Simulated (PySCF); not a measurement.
# Excitation energy of Rn⁺ by level of theory

Rn⁺ [Xe] 4f14 5d10 6s2 6p5 (2P) → Rn⁺ [Xe] 4f14 5d10 6s1 6p5 6d1 (high-spin determinant), as a difference of total energies. Calculation: PySCF 2.14, in aug-cc-pwCVTZ-DK3 (11s10p8d5f1g, 125 functions); the spin-free X2C one-electron Hamiltonian (Gaussian nucleus). Correlated levels: valence: [Xe] 4f14 5d10 frozen; valence and next inner shell: [Kr] 4d10 4f14 frozen. The calculations carry no spin-orbit coupling.

| method | excitation energy (eV) |
| --- | --- |
| UHF | 27.455 |
| LDA | 26.880 |
| PBE | 26.479 |
| PBE0 | 26.923 |
| r2SCAN | 26.926 |
| MP2 (valence) | 26.809 |
| SCS-MP2 (valence) | 26.754 |
| MP2 (valence and next inner shell) | 26.892 |
| SCS-MP2 (valence and next inner shell) | 26.752 |

Task: How much does correlation contribute at MP2 (valence and next inner shell)?

Result: 26.892 − (27.455) = -0.563 eV, measured against UHF.

A first-order spin-orbit estimate (lowest level to lowest level, LS coupling) adds 0.006 eV.

The upper state lies above the first ionisation limit, where it may autoionise and the basis confines it.

The promoted electron is Rydberg-like, and one or two diffuse shells describe it only roughly, which tends to raise the upper state.

One determinant can mix LS terms or lose the atom's symmetry, so its energy needn't be that of a pure term.
